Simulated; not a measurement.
Values are calculated unless marked as measured or tabulated.
Species: the thulium ion Tm4+. Configuration: [Xe] 4f10 5f1 (not the ground configuration).

Level of theory: Dirac Kohn-Sham, PBE, spin-unpolarised, spherical densities, point nucleus; open shells fill j = l - 1/2 first (a radial shooting solver on a logarithmic mesh with Libxc functionals).

Energy parts (Ry):
| part | energy |
|---|---|
| total | -27154.4781 |
| kinetic | 30078.4718 |
| electron-nucleus | -66993.3196 |
| Hartree | 10328.6403 |
| exchange-correlation | -568.2706 |

Orbitals (lengths in bohr, moments of r in powers of bohr; <r^-3> diverges for s and p1/2):
orbital	occ.	eigenvalue (Ry)	<r^4>	<r^-3>	<r>
1s1/2	2	-4357.620	8.076e-07	-	0.02001
2s1/2	2	-739.1124	0.0001243	-	0.08430
2p1/2	2	-704.6328	0.00007593	-	0.07008
2p3/2	4	-632.5998	0.0001047	12820	0.07747
3s1/2	2	-170.3273	0.004694	-	0.2205
3p1/2	2	-155.1745	0.004202	-	0.2103
3p3/2	4	-139.9691	0.005337	2812	0.2242
3d3/2	4	-114.1463	0.003730	479.8	0.1974
3d5/2	6	-110.8257	0.004015	417.6	0.2017
4s1/2	2	-37.77713	0.1122	-	0.4960
4p1/2	2	-31.67532	0.1248	-	0.5039
4p3/2	4	-28.20355	0.1582	643.2	0.5350
4d3/2	4	-18.15639	0.2115	95.05	0.5588
4d5/2	6	-17.51754	0.2281	81.33	0.5695
4f5/2	6	-5.24501	0.7520	13.77	0.6791
4f7/2	4	-5.14041	0.7928	13.23	0.6876
5s1/2	2	-8.15992	3.274	-	1.159
5p1/2	2	-6.34455	4.807	-	1.265
5p3/2	4	-5.79982	6.134	100.5	1.346
5d3/2	0	-3.30412	18.09	9.655	1.725
5d5/2	0	-3.24013	19.39	8.252	1.757
5f5/2	1	-1.41221	233.9	0.5232	3.299
5f7/2	0	-1.40836	237.4	0.5163	3.313
6s1/2	0	-2.76784	78.26	-	2.597
6p1/2	0	-2.27636	126.1	-	2.923
6p3/2	0	-2.16706	150.9	20.60	3.063
6f5/2	0	-0.83357	2479	0.2861	6.049
6f7/2	0	-0.83143	2506	0.2818	6.067

The highest occupied level is 5f5/2 at -19.214 eV. The configuration is held as typed, so some empty levels lie below it. The density falls to 0.001 e/bohr^3 at r = 4.16 bohr.

The run behind this took 0.19 s of wall time on one thread (processor not recorded).
